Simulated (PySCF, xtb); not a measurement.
In(H)(Me)2(OH2) (C₂H₉InO), SMILES O.[InH]([CH3])[CH3] (of its parts, which are bonded in the computed structure), neutral, multiplicity 1.

Harmonic wavenumbers (cm⁻¹) from GFN2-xTB in xtb at its own minimum, in rising order: 31, 56, 68, 89, 93, 101, 196, 250, 318, 426, 427, 462, 474, 581, 636, 641, 658, 1218, 1236, 1376, 1452, 1456, 1460, 1471, 1476, 2958, 2968, 2973, 2978, 2983, 2990, 3555, 3566.

Problem. What does B3LYP-D3(BJ)/def2-SVP run with PySCF give at its own minimum? (An estimate is asked for; the answer gives what the named calculation found.)

Solution. 33, 47, 84, 96, 106, 114, 225, 336, 380, 455, 466, 495, 535, 639, 696, 704, 727, 1178, 1182, 1434, 1437, 1440, 1442, 1611, 1678, 3021, 3031, 3115, 3118, 3124, 3136, 3780, 3875. Paired by order, the mean absolute difference is 73 cm⁻¹ and the zero-point energies are 59.5 and 62.5 kcal/mol.
